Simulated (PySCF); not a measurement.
## Where the electron goes

Compound: WCl2O2(bpy), C10H8Cl2N2O2W (singlet state).
Structure used (PBE0-D3(BJ)/def2-SVP), in Å, numbered top down from 1:
```
atom  x, y, z in Å
W1    -1.849   -1.806   -0.044
Cl2   -1.479   -1.445    2.258
Cl3   -1.421   -1.388   -2.327
O4    -3.535   -1.525   -0.062
O5    -1.607   -3.498   -0.061
N6     0.484   -1.378   -0.009
C7     1.337   -2.402   -0.009
C8     2.715   -2.212    0.009
C9     3.204   -0.910    0.026
C10    2.307    0.153    0.027
C11    0.937   -0.116    0.009
C12   -0.098    0.941    0.008
C13    0.199    2.305    0.024
C14   -0.844    3.226    0.021
C15   -2.156    2.765    0.005
C16   -2.374    1.391   -0.011
N17   -1.369    0.516   -0.009
H18    0.883   -3.396   -0.023
H19    3.383   -3.074    0.009
H20    4.279   -0.718    0.040
H21    2.674    1.179    0.041
H22    1.232    2.651    0.037
H23   -0.629    4.297    0.033
H24   -3.004    3.451    0.003
H25   -3.378    0.958   -0.024
```

Level of theory: PySCF, TDDFT wB97X-D/def2-SVPD, vertical, gas phase, core orbitals frozen in the response, def2 core potentials past Kr. Spin–orbit coupling is left out.

Frontier orbitals with the atoms that hold most of them (Löwdin shares over 4%, at most four atoms; ? is withheld):

```tsv
orbital	ε (eV)	atoms
LUMO+2	-0.12	C9 10%, C14 10%, W1 10%, N6 8%
LUMO+1	-0.36	C13 10%, C10 10%, C16 10%, C7 10%
LUMO	-1.33	?
HOMO	?	C8 10%, C15 10%, Cl2 9%, Cl3 9%
HOMO-1	-9.85	Cl2 29%, Cl3 28%, O5 8%, O4 6%
HOMO-2	-9.86	Cl2 36%, Cl3 34%, O4 11%, O5 8%
HOMO-3	-10.03	Cl3 24%, Cl2 23%, O5 21%, O4 21%
```

(1) Which atoms hold the LUMO, and with what shares?

(2) What is the HOMO energy, and the HOMO–LUMO gap?

Answers

(1) C12 (bonded to 2 C and N) 11%; C11 (bonded to 2 C and N) 11%; N17 (bonded to 2 C and W) 10%; N6 (bonded to 2 C and W) 10%. By element: carbon 21% or more, nitrogen 20%.

(2) ε(HOMO) = -9.75 eV; the gap is 8.42 eV (0.3095 hartree).

Problem. The HOMO–LUMO gap is 8.42 eV. Where does the response calculation put the lowest singlet, and from which orbitals?

Solution. S1 is at 4.59 eV (f = 0.0000), 3.83 eV below the gap, made of HOMO-3→LUMO+3 (40%), HOMO-3→LUMO (28%), HOMO-5→LUMO+3 (18%). 

Next come S2 at 4.63 eV (f 0.287), HOMO→LUMO (84%); S3 at 4.75 eV (f 0.038), HOMO-1→LUMO (68%), HOMO-1→LUMO+3 (13%); S4 at 4.85 eV (f 0.0040), HOMO-2→LUMO (75%), HOMO-2→LUMO+3 (14%); S5 at 4.91 eV (f 0.024), HOMO-4→LUMO (74%).

Time and hardware: the TDDFT wB97X-D/def2-SVPD run behind this (25 atoms in its input) took 8 min of wall time on 2 threads of Intel Xeon Platinum 8259CL, with a peak memory of 4 GiB. The host was shared with other jobs, which can slow a run.
